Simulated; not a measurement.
Reactions of C2H9BSi2 (`BC(=C)[SiH2][SiH3]`).

Calculated with an electronic-structure code (gas phase, PBE0-D4/def2-TZVP geometries, no zero-point term in ΔE). CCSD(T)/CBS is the MP2 limit (def2-TZVPP, def2-QZVPP) plus CCSD(T) − MP2 in def2-TZVPP, frozen cores. This one scheme is used for every species. DFT in def2-TZVPP. For Ge, Se outer-core shells are correlated without core-valence functions, which leaves a few kJ/mol of doubt a bond. Scalar relativity is left out up to krypton. One conformer a species, not always the lowest.

```tsv
reaction	ωB97M-V (kcal/mol)
`BC(=C)[SiH2][SiH3]` + `OBF` → `FBO[SiH2][SiH3]` + `BC=C`	-19.4
`BC(=C)[SiH2][SiH3]` + `B[SeH]` → `B[Se][SiH2][SiH3]` + `BC=C`	-14.0
`BC(=C)[SiH2][SiH3]` + H₂S → `[SiH3][SiH2]S` + `BC=C`	-13.4
`BC(=C)[SiH2][SiH3]` → `CB[SiH]1C[SiH2]1`	-9.9
`BC(=C)[SiH2][SiH3]` + `F[SiH2][SeH]` → `B[Se][SiH2]F` + `C=C[SiH2][SiH3]`	-13.7
`BC(=C)[SiH2][SiH3]` + `[OH][GeH3]` → `BC(=C)[O][GeH3]` + disilane	12.1
`BC(=C)[SiH2][SiH3]` + `[CH3][AlH][OH]` → `B[O][AlH][CH3]` + `C=C[SiH2][SiH3]`	-28.7
`BC(=C)[SiH2][SiH3]` + H₂S → `C=C(S)[SiH2][SiH3]` + BH₃	16.1
`BC(=C)[SiH2][SiH3]` + `N=C(O)Cl` → `BOC(=N)Cl` + `C=C[SiH2][SiH3]`	-18.4
`BC(=C)[SiH2][SiH3]` + `C=C[NH][GeH3]` → `B[N]([GeH3])C=C` + `C=C[SiH2][SiH3]`	-29.2
```

Question: Give the CCSD(T)/CBS values in the same order. (Estimate.)

Answer: the program gave: -19.2, -14.7, -13.3, -8.4, -15.0, 13.4, -28.0, 15.8, -18.5, -30.2 kcal/mol.

Largest T1 diagnostic: 0.014, for `BOC(=N)Cl`.

Wall-clock times of runs on species here (3 to 14 atoms): PBE0-D4/def2-TZVPP single point (23 runs), 0.25 to 9 s each on 2 to 4 threads, plus one NVIDIA H100 GPU for one of the runs; PBE0-D4/def2-TZVP vibrational analysis (16 runs), 2.9 s to 3.9 min each on 2 to 4 threads. They ran on various AMD EPYC, Arm Neoverse and Intel Xeon processors (where recorded). Some hosts and some GPUs were shared with other jobs. The program was a development build.
